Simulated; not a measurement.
`C[SiH](O)F` + H• → `[CH2][SiH](O)F`• + H₂ at 298.15 K and 1 bar (hydrogen abstraction from a C–H bond).

Program: an electronic-structure code. Geometries: PBE0-D4/def2-TZVP. ΔE: electronic, gas phase. CBS: MP2 limit from def2 TZ/QZ plus the TZ coupled-cluster correction, frozen cores. This one scheme is used for every species, atoms too. Open shells (•) are unrestricted, without spin–orbit coupling. One conformer a species, not always the lowest.

```tsv
species	CCSD(T)/CBS energy (Eh)	H − E (kJ/mol)	S (J/(mol·K))
`C[SiH](O)F`	-505.24344	182.7	314.7
H•	-0.50000	6.2	114.7
`[CH2][SiH](O)F`•	-504.56970	147.7	320.8
H₂	-1.17544	35.1	130.4
```

H − E and S are ideal-gas, rigid-rotor, harmonic terms from PBE0-D4/def2-TZVP, for one conformer and one mirror image of each species, with the whole ground term of open shells counted as degenerate. For small species the MP2-based limit differs from directly extrapolated CCSD(T) by up to some mEh (0.8 for H₂); such offsets cancel only in part. 1 Eh = 2625.50 kJ/mol, R = 8.31446 J/(mol·K).

Problem. By hand: ΔE, ΔH, ΔS and ΔG.

Solution. ΔE = (-504.56970) + (-1.17544) − (-505.24344) − (-0.50000) = -0.00170 Eh = -4.5 kJ/mol. Δ(H − E) = 147.7 + 35.1 − 182.7 − 6.2 = -6.1, so ΔH = -10.6 kJ/mol. ΔS = 320.8 + 130.4 − 314.7 − 114.7 = 21.8 J/(mol·K). ΔG = -10.6 − 298.15 × (21.8)/1000 = -17.1 kJ/mol.

Problem. By hand: the equilibrium constant, and the temperature at which ΔG would vanish if ΔH and ΔS stayed fixed.

Solution. log₁₀ K = −ΔG/(RT ln 10) = 3.0. ΔH and −TΔS have one sign here, so there is no such temperature.

TΔS isn't small against ΔH here. A doubt of 5 kJ/mol in ΔE shifts log₁₀ K by 0.9 here. Other conformers and mirror images would add mixing entropy, several J/(mol·K) or more a flexible species. These are equilibria of isolated gas molecules and say nothing of rates. Largest T1 diagnostic: 0.012 (customary marks: 0.02 for closed shells, 0.045 for open ones).

Wall times of runs on species here (2 to 9 atoms): PBE0-D4/def2-TZVP relaxation (3 runs), 0.15 to 22 s each; PBE0-D4/def2-TZVP vibrational analysis (3 runs), 0.15 s to 1.8 min each. They ran on 2 to 4 threads of Intel Xeon Platinum 8581C (where recorded). Some hosts were shared with other jobs. The program was a development build.
